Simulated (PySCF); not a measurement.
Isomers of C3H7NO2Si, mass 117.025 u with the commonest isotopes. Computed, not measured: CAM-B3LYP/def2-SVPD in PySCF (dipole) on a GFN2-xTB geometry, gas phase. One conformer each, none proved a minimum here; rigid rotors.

Task: Order these by rotational constant C, largest first.
A. `[CH2:1]=[N:2][C:3](=[CH2:4])[O:5][SiH2:6][OH:7]` with C1–N2–C3–C4 43°, N2–C3–O5–Si6 -4°, C3–O5–Si6–O7 179°, O5–Si6–O7–H 179°
B. `[CH2:1]=[N:2][SiH2:3][O:4][C:5]([CH3:6])=[O:7]` with C1–N2–Si3–O4 -136°, N2–Si3–O4–C5 -167°, Si3–O4–C5–C6 178°
C. `[CH3:1][C:2](=[O:3])[O:4]/[CH:5]=[N:6]/[SiH3:7]` with C1–C2–O4–C5 176°, C2–O4–C5–N6 -6°

Result: A (1064 MHz), B (964.8 MHz), C (883.7 MHz).

Task: Order these by dipole moment, largest first.
A. `[CH2:1]=[N:2][SiH2:3][O:4][C:5]([CH3:6])=[O:7]` with C1–N2–Si3–O4 -136°, N2–Si3–O4–C5 -167°, Si3–O4–C5–C6 178°
B. `[CH3:1][C:2](=[O:3])[O:4]/[CH:5]=[N:6]/[SiH3:7]` with C1–C2–O4–C5 176°, C2–O4–C5–N6 -6°
C. `[CH2:1]=[N:2][C:3](=[CH2:4])[O:5][SiH2:6][OH:7]` with C1–N2–C3–C4 43°, N2–C3–O5–Si6 -4°, C3–O5–Si6–O7 179°, O5–Si6–O7–H 179°

Result: B (2.88 D), A (2.76 D), C (2.24 D).

Task: Order these by rotational constant B, smallest first.
A. `[CH2:1]=[N:2][C:3](=[CH2:4])[O:5][SiH2:6][OH:7]` with C1–N2–C3–C4 43°, N2–C3–O5–Si6 -4°, C3–O5–Si6–O7 179°, O5–Si6–O7–H 179°
B. `[CH2:1]=[N:2][SiH2:3][O:4][C:5]([CH3:6])=[O:7]` with C1–N2–Si3–O4 -136°, N2–Si3–O4–C5 -167°, Si3–O4–C5–C6 178°
C. `[CH3:1][C:2](=[O:3])[O:4]/[CH:5]=[N:6]/[SiH3:7]` with C1–C2–O4–C5 176°, C2–O4–C5–N6 -6°

Result: C (986.2 MHz), B (1103 MHz), A (1308 MHz).

```csv
SMILES,point group,Ia (u·Å²),Ib (u·Å²),Ic (u·Å²),κ,μa (D),μb (D),μc (D)
C=N[SiH2]OC(C)=O,C1,80.08,458.06,523.84,-0.95,2.05,1.55,0.99
C=NC(=C)O[SiH2]O,C1,101.92,386.43,475.19,-0.87,0.90,2.00,0.45
CC(=O)O/C=N/[SiH3],C1,69.49,512.46,571.88,-0.97,1.03,2.69,0.05
```

Timing: 3 timed runs behind this (TDDFT CAM-B3LYP/def2-SVPD; inputs of 14 atoms) needed 27 to 48 s of wall time each, on one thread of Arm Neoverse V1 or Intel Xeon 6975P-C (where recorded). Some hosts were shared with other jobs.
